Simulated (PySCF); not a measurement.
Compound: C6H7BF2.
Bonds: C1–C2 (double), C2–C3, C3–C4 (double), C4–B5, B5–F6, B5–F7, C4–C8, C8–C9, C3–C9. Hydrogens: H10, H11 on C1; H12 on C2; H13, H14 on C8; H15, H16 on C9.

The closed-shell SCF was solved with PySCF and density fitting under several settings on one GFN2-xTB geometry (grid level 2 and gas phase unless stated).

```
                                                                 settings  basis functions  SCF cycles     E (Eh)  HOMO (eV)  LUMO (eV)  dipole (D)
BHandHLYP/def2-SVP, damping 0.3 at the start, DIIS from the seventh cycle              161          12  -456.8859      -7.79      -0.82        2.96
                                                                PBE0/MINI               52          13  -453.5715      -9.03      -3.63        1.76
```

Question: Estimate the row for these settings: PBE0/pcSseg-0.

Answer: 
```csv
settings,basis functions,SCF cycles,E (Eh),HOMO (eV),LUMO (eV),dipole (D)
PBE0/pcSseg-0,95,14,-455.9346,-7.19,-1.99,3.21
```

Question: Over all rows, what range does the HOMO–LUMO gap span?

Answer: From 5.20 eV (PBE0/pcSseg-0) to 6.97 eV (BHandHLYP/def2-SVP, damping 0.3 at the start, DIIS from the seventh cycle). The functional of the narrowest has 25 % exact exchange, that of the widest 50 % exact exchange.

Question: And the dipole moment?

Answer: From 1.76 D (PBE0/MINI) to 3.21 D (PBE0/pcSseg-0); the largest is 1.82 times the smallest, and the median is 2.96 D.

Question: Compare two rows with the functional PBE0: PBE0/pcSseg-0 and PBE0/MINI. Which energy is lower, and by how much?

Answer: PBE0/pcSseg-0 (95 functions) lies 2.3631 Eh or 1483 kcal/mol below PBE0/MINI (52 functions).

Whole jobs, the steps after the SCF included, on one thread, Arm Neoverse V2 (aarch64), on a shared host:

```tsv
settings	work after the SCF	wall time	peak memory
BHandHLYP/def2-SVP, damping 0.3 at the start, DIIS from the seventh cycle	spin–spin couplings from 10 perturbed nuclei, spin–dipole term for 3 of them	52 s	0.82 GiB
PBE0/MINI	25 singlets by full TDDFT, 5 Tamm–Dancoff triplets, polarisability	9.9 s	0.42 GiB
PBE0/pcSseg-0	spin–spin couplings from 10 perturbed nuclei, spin–dipole term for 3 of them	20 s	0.68 GiB
```

Cycle counts include a coarse-grid stage where the run had one. At BHandHLYP/def2-SVP the closed-shell solution lies near or past a triplet instability.

Shape of the structure used: `[CH2:1]=[CH:2][C:3]1=[C:4]([B:5]([F:6])[F:7])[CH2:8][CH2:9]1`: C1–C2–C3–C4 180°, C3–C4–B5–F6 0°.

One conformer stands for the species.
